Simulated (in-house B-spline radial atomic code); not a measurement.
**Binding energies in the neptunium ion Np⁶⁺**

NIST's tabulated ground configuration is [Rn] 5f1; each binding energy is the energy of the ion with one electron taken from that subshell, relaxed, less that of the parent. All numbers are computed (Dirac-Hartree-Fock, average of configuration; Fermi nucleus of rms radius 5.74355 fm) with a radial B-spline atomic code at the basis-set limit, not measured. Energies include first-order Breit, QED and recoil terms.

```tsv
subshell	X-ray name	binding energy (eV)	-ε (eV)	relaxation (eV)
1s	K	118750	119617.6	102.7
2s	L1	22520.7	22687.4	60.2
2p1/2	L2	21688.2	21860.8	66.2
2p3/2	L3	17697.5	17817.6	59.8
3s	M1	5837.3	5892.8	32.8
3p1/2	M2	5461.3	5517.6	34.4
3d3/2	M4	3941.1	3984.1	34.7
3d5/2	M5	3756	3795.2	33.6
4s	N1	1596.9	1616.2	13.8
4p1/2	N2	1426.4	1445.4	14.0
4p3/2	N3	1180.2	1194.8	12.2
4d3/2	N4	908.4	922.1	12.5
4d5/2	N5	863.3	875.9	12.0
5s	O1	430.1	435.8	4.5
5p1/2	O2	360.8	366.1	4.3
5p3/2	O3	301.8	305.7	3.6
5d3/2	O4	196	199.2	3.1
5d5/2	O5	187	189.8	2.9
6s	P1	127.6	128.6	0.7
6p1/2	P2	103	103.8	0.7
6p3/2	P3	90.17	90.71	0.47
5f	-	80.29	81.59	1.48
```

Relaxation = -ε minus the binding energy without Breit, QED and recoil terms.

Emission lines follow as differences of binding energies, with λ = 12398.42 eV·Å / E:

```json
{"line": "K-L3", "holes": "1s → 2p3/2", "energy (eV)": "101052.8", "wavelength (Å)": "0.12269"}
{"line": "K-L2", "holes": "1s → 2p1/2", "energy (eV)": "97062.1", "wavelength (Å)": "0.12774"}
{"line": "L3-M5", "holes": "2p3/2 → 3d5/2", "energy (eV)": "13941.5", "wavelength (Å)": "0.88932"}
{"line": "L2-M4", "holes": "2p1/2 → 3d3/2", "energy (eV)": "17747.1", "wavelength (Å)": "0.69862"}
{"line": "L3-M1", "holes": "2p3/2 → 3s", "energy (eV)": "11860.2", "wavelength (Å)": "1.0454"}
{"line": "L2-N4", "holes": "2p1/2 → 4d3/2", "energy (eV)": "20779.8", "wavelength (Å)": "0.59666"}
```

**Question.** What screening constant σ does Moseley's law, E = (3/4)·13.6057 eV·(Z - σ)², need for K-L3?

**Answer.** σ = -6.51.

Moseley's non-relativistic formula needs a falling, then negative, screening constant for heavy elements, because relativity binds the 1s electron more strongly than the formula allows.

**Question.** What does it cost to remove both a 3p1/2 and a 5s electron?

**Answer.** 5924 eV, which is 32.62 eV more than the two single binding energies together.

**Question.** What does it cost to remove both a 3d3/2 and a 6p3/2 electron?

**Answer.** 4048 eV, which is 16.74 eV more than the two single binding energies together.

**Question.** What does it cost to remove both a 2s and a 6p3/2 electron?

**Answer.** 22628 eV, which is 16.91 eV more than the two single binding energies together.

Timing: 39 timed runs behind this took 1.3 to 2 s of wall time each (median 1.6 s), on one thread (processor not recorded).
